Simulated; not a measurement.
Effect of the nuclear size on neutral moscovium, [Rn] 5f14 6d10 7s2 7p3. Calculated with a radial shooting solver on a logarithmic mesh with Libxc functionals: Dirac Kohn-Sham, PBE, spin-unpolarised, spherical densities, finite nucleus; open shells fill j = l - 1/2 first; Fermi nuclear charge, rms radius 6.1 fm. The rms radius is varied about that value; shifts are against it.

rms radius (fm)  total energy shift (eV)  density at nucleus (e/bohr^3)  1s1/2 shift (meV)  2s1/2 shift (meV)  6s1/2 shift (meV)  6p1/2 shift (meV)  7s1/2 shift (meV)  7p1/2 shift (meV)  7p3/2 shift (meV)
5.182                              -1050                      5.428e+07            -366000             -81200               -436              -67.5              -59.0              -2.39               3.98
5.7679                              -382                      4.878e+07            -134000             -29600               -159              -24.7              -21.5             -0.878               1.45
6.1036                                 0                       4.61e+07              0.000              0.000              0.000              0.000              0.000              0.000              0.000
6.5247                               480                      4.313e+07             168000              37100                199               31.1               26.9               1.11              -1.83
7.4098                              1490                      3.797e+07             520000             115000                616               96.9               83.1               3.47              -5.70

Slopes of the eigenvalues against <r^2> in GHz/fm^2, as finite differences over the two radii next to the reference (eigenvalue slopes, not the field-shift constants of lines): 1s1/2 7830000, 2s1/2 1730000, 6s1/2 9300, 6p1/2 1450, 7s1/2 1260, 7p1/2 51.6, 7p3/2 -85.3.

Time and hardware: 5 timed runs behind this needed 0.24 s of wall time each, on one thread (processor not recorded).
